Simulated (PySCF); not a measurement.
# A survey of $^{29}$Si NMR shifts

Computed data (PySCF): NMR shieldings at PBE0/pcSseg-1/GIAO, GFN2-xTB geometry. Single conformer, one averaged value for each set of equivalent atoms, relativity neglected, no solvent model.

Shieldings were converted by a linear fit to measured shifts: $^{29}$Si (scatter 8.9 ppm rms, 25.8 ppm with the 6 outliers that the fit left out vs TMS, solution or neat liquid). Occasional misses reach two or three times the rms, and more in compound classes unlike the fitted ones.

(1) Give the $^{29}$Si shifts of `C=CC1=C[SiH2]C=CCC1`, `C[Si]([SiH3])([SiH3])[SiH2]CCl`, `C#C[Si@@](F)(C#CC)N([SiH3])[SiH3]`, `C=CC1=CCC=CC[SiH2]1`, `FC[SiH2][Si@@H]([SiH3])[SiH2][SiH3]`.

(2) Match the shifts -4.3, -34.6, -45.4, -64.5, -83.5 ppm to `C=C=C(C#C[SiH2]C)CC`, `NCC[SiH2]CF`, `C/C(CF)=C(/[SiH3])CF`, `CCC[C@@](F)(CC)[SiH2]F`, `C=Cc1nc(O[SiH3])no1`.

## Answers

(1) 
```tsv
compound	environment	δ (ppm)
C=CC1=C[SiH2]C=CCC1	silicon bonded to 2 C, 2 H, in a 7-membered ring	-60.8
[CH3:1][Si:2]([SiH3:3])([SiH3:4])[SiH2:5][CH2:6][Cl:7]	Si5: silicon bonded to C, Si, 2 H	-51.5
[CH3:1][Si:2]([SiH3:3])([SiH3:4])[SiH2:5][CH2:6][Cl:7]	Si2: silicon bonded to C, 3 Si	-85.9
[CH3:1][Si:2]([SiH3:3])([SiH3:4])[SiH2:5][CH2:6][Cl:7]	Si3/4: silicon bonded to Si, 3 H (×2)	-92.8
[CH:1]#[C:2][Si@@:3]([F:4])([C:5]#[C:6][CH3:7])[N:8]([SiH3:9])[SiH3:10]	Si9/10: silicon bonded to N, 3 H (×2)	-48.2
[CH:1]#[C:2][Si@@:3]([F:4])([C:5]#[C:6][CH3:7])[N:8]([SiH3:9])[SiH3:10]	Si3: silicon bonded to 2 C, F, N	-55.7
C=CC1=CCC=CC[SiH2]1	silicon bonded to 2 C, 2 H, in a 7-membered ring	-64.8
[F:1][CH2:2][SiH2:3][Si@@H:4]([SiH3:5])[SiH2:6][SiH3:7]	Si3: silicon bonded to C, Si, 2 H	-65.9
[F:1][CH2:2][SiH2:3][Si@@H:4]([SiH3:5])[SiH2:6][SiH3:7]	Si5: silicon bonded to Si, 3 H	-99.9
[F:1][CH2:2][SiH2:3][Si@@H:4]([SiH3:5])[SiH2:6][SiH3:7]	Si7: silicon bonded to Si, 3 H	-101.9
[F:1][CH2:2][SiH2:3][Si@@H:4]([SiH3:5])[SiH2:6][SiH3:7]	Si6: silicon bonded to 2 Si, 2 H	-103.0
[F:1][CH2:2][SiH2:3][Si@@H:4]([SiH3:5])[SiH2:6][SiH3:7]	Si4: silicon bonded to 3 Si, H	-125.1
```

(2) -4.3: CCC[C@@](F)(CC)[SiH2]F (silicon bonded to C, F, 2 H); -34.6: C=Cc1nc(O[SiH3])no1 (silicon bonded to O, 3 H); -45.4: NCC[SiH2]CF (silicon bonded to 2 C, 2 H); -64.5: C=C=C(C#C[SiH2]C)CC (silicon bonded to 2 C, 2 H); -83.5: C/C(CF)=C(/[SiH3])CF (silicon bonded to C, 3 H).

Timing: 10 timed runs behind this (PBE0/pcSseg-1 NMR shielding; inputs of 15 to 23 atoms) took 26 s to 1.8 min of wall time each (median 50 s), on one thread of various Arm Neoverse processors. The hosts were shared with other jobs.
